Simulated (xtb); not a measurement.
xtb input (GFN2-xTB):

```bash
xtb mol.xyz --gfn 2 --sp --chrg 1 --uhf 1
```
mol.xyz:
```
2

Hg    -0.00000000    -0.00000000    -0.17436175
O      0.00000000     0.00000000     1.74361754
```

Output:

```
           -------------------------------------------------
          |                Calculation Setup                |
           -------------------------------------------------

           -------------------------------------------------
          |                 G F N 2 - x T B                 |
           -------------------------------------------------

        Reference                      10.1021/acs.jctc.8b01176
      * Hamiltonian:
        H0-scaling (s, p, d)           1.850000    2.230000    2.230000
        zeta-weighting                 0.500000
      * Dispersion:
        s8                             2.700000
        a1                             0.520000
        a2                             5.000000
        s9                             5.000000
      * Repulsion:
        kExp                           1.500000    1.000000
        rExp                           1.000000
      * Coulomb:
        alpha                          2.000000
        third order                    shell-resolved
        anisotropic                    true
        a3                             3.000000
        a5                             4.000000
        cn-shift                       1.200000
        cn-exp                         4.000000
        max-rad                        5.000000

          ...................................................
          :                      SETUP                      :
          :.................................................:
          :  # basis functions                   8          :
          :  # atomic orbitals                   8          :
          :  # shells                            4          :
          :  # electrons                         7          :
          :  max. iterations                   250          :
          :  Hamiltonian                  GFN2-xTB          :
          :  restarted?                      false          :
          :  GBSA solvation                  false          :
          :  PC potential                    false          :
          :  electronic temp.          300.0000000     K    :
          :  accuracy                    1.0000000          :
          :  -> integral cutoff          0.2500000E+02      :
          :  -> integral neglect         0.1000000E-07      :
          :  -> SCF convergence          0.1000000E-05 Eh   :
          :  -> wf. convergence          0.1000000E-03 e    :
          :  Broyden damping             0.4000000          :
          :  net charge                          1          :
          :  unpaired electrons                  1          :
          ...................................................

 iter      E             dE          RMSdq      gap      omega  full diag
   1     -4.0249106 -0.402491E+01  0.182E+01    1.73       0.0  T
   2     -4.0795651 -0.546546E-01  0.102E+01    3.47       1.0  T
   3     -4.0946194 -0.150543E-01  0.789E+00    2.36       1.0  T
   4     -4.1063648 -0.117454E-01  0.557E-01    2.93       1.0  T
   5     -4.1064039 -0.390963E-04  0.266E-01    2.91       1.0  T
   6     -4.1064162 -0.122134E-04  0.303E-02    2.91       2.3  T
   7     -4.1064162 -0.889627E-07  0.169E-02    2.91       4.2  T
   8     -4.1064164 -0.190104E-06  0.422E-04    2.91     167.7  T
   9     -4.1064164 -0.178000E-10  0.184E-04    2.91     384.0  T

   *** convergence criteria satisfied after 9 iterations ***

         #    Occupation            Energy/Eh            Energy/eV
      -------------------------------------------------------------
         1        2.0000           -1.0196723             -27.7467
         2        2.0000           -0.8937844             -24.3211
         3        1.5000           -0.8384935             -22.8166
         4        1.5000           -0.8384935             -22.8166 (HOMO)
         5                         -0.7314874             -19.9048 (LUMO)
         6                         -0.3980155             -10.8306
         7                         -0.3980155             -10.8306
         8                         -0.2766258              -7.5274
      -------------------------------------------------------------
                  HL-Gap            0.1070061 Eh            2.9118 eV
             Fermi-level           -0.8117420 Eh          -22.0886 eV

 SCC (total)                   0 d,  0 h,  0 min,  0.002 sec
 SCC setup                      ...        0 min,  0.000 sec (  5.324%)
 Dispersion                     ...        0 min,  0.000 sec (  1.446%)
 classical contributions        ...        0 min,  0.000 sec (  1.432%)
 integral evaluation            ...        0 min,  0.000 sec ( 10.721%)
 iterations                     ...        0 min,  0.001 sec ( 60.717%)
 molecular gradient             ...        0 min,  0.000 sec ( 12.166%)
 printout                       ...        0 min,  0.000 sec (  7.530%)

         :::::::::::::::::::::::::::::::::::::::::::::::::::::
         ::                     SUMMARY                     ::
         :::::::::::::::::::::::::::::::::::::::::::::::::::::
         :: total energy              -4.104786274112 Eh    ::
         :: gradient norm              0.008248360009 Eh/a0 ::
         :: HOMO-LUMO gap              2.911785007302 eV    ::
         ::.................................................::
         :: SCC energy                -4.106416433571 Eh    ::
         :: -> isotropic ES            0.211949865115 Eh    ::
         :: -> anisotropic ES         -0.001093842010 Eh    ::
         :: -> anisotropic XC         -0.006573556144 Eh    ::
         :: -> dispersion             -0.000421029286 Eh    ::
         :: repulsion energy           0.001630159459 Eh    ::
         :: add. restraining           0.000000000000 Eh    ::
         :: total charge               1.000000000000 e     ::
         :::::::::::::::::::::::::::::::::::::::::::::::::::::

           -------------------------------------------------
          |                Property Printout                |
           -------------------------------------------------

    * Orbital Energies and Occupations

         #    Occupation            Energy/Eh            Energy/eV
      -------------------------------------------------------------
         1        2.0000           -1.0196723             -27.7467
         2        2.0000           -0.8937844             -24.3211
         3        1.5000           -0.8384935             -22.8166
         4        1.5000           -0.8384935             -22.8166 (HOMO)
         5                         -0.7314874             -19.9048 (LUMO)
         6                         -0.3980155             -10.8306
         7                         -0.3980155             -10.8306
         8                         -0.2766258              -7.5274
      -------------------------------------------------------------
                  HL-Gap            0.1070061 Eh            2.9118 eV
             Fermi-level           -0.8117420 Eh          -22.0886 eV

     #   Z          covCN         q      C6AA      α(0)
     1  80 Hg       0.782     0.835   286.624    32.858
     2   8 O        0.782     0.165    13.094     4.850

 Mol. C6AA /au·bohr⁶  :        417.328757
 Mol. C8AA /au·bohr⁸  :      34329.463050
 Mol. α(0) /au        :         37.708486

Wiberg/Mayer (AO) data.
largest (>0.10) Wiberg bond orders for each atom

 ---------------------------------------------------------------------------
     #   Z sym  total        # sym  WBO       # sym  WBO       # sym  WBO
 ---------------------------------------------------------------------------
     1  80 Hg   1.307 --     2 O    1.307
     2   8 O    1.307 --     1 Hg   1.307
 ---------------------------------------------------------------------------

Topologies differ in total number of bonds
Note: The following floating-point exceptions are signalling: IEEE_DENORMAL
normal termination of xtb
Writing topology from bond orders to xtbtopo.mol

molecular dipole:
                 x           y           z       tot (Debye)
 q only:        0.000       0.000       0.269
   full:        0.000      -0.000      -0.696       1.768
molecular quadrupole (traceless):
                xx          xy          yy          xz          yz          zz
 q only:       -0.942       0.000      -0.942       0.000       0.000       1.883
  q+dip:       -0.362       0.000      -0.362       0.000       0.000       0.723
   full:        0.628      -0.000       0.628       0.000       0.000      -1.256

           -------------------------------------------------
          | TOTAL ENERGY               -4.104786274112 Eh   |
          | GRADIENT NORM               0.008248360009 Eh/α |
          | HOMO-LUMO GAP               2.911785007302 eV   |
           -------------------------------------------------

------------------------------------------------------------------------
------------------------------------------------------------------------
 total:
 SCF:
```
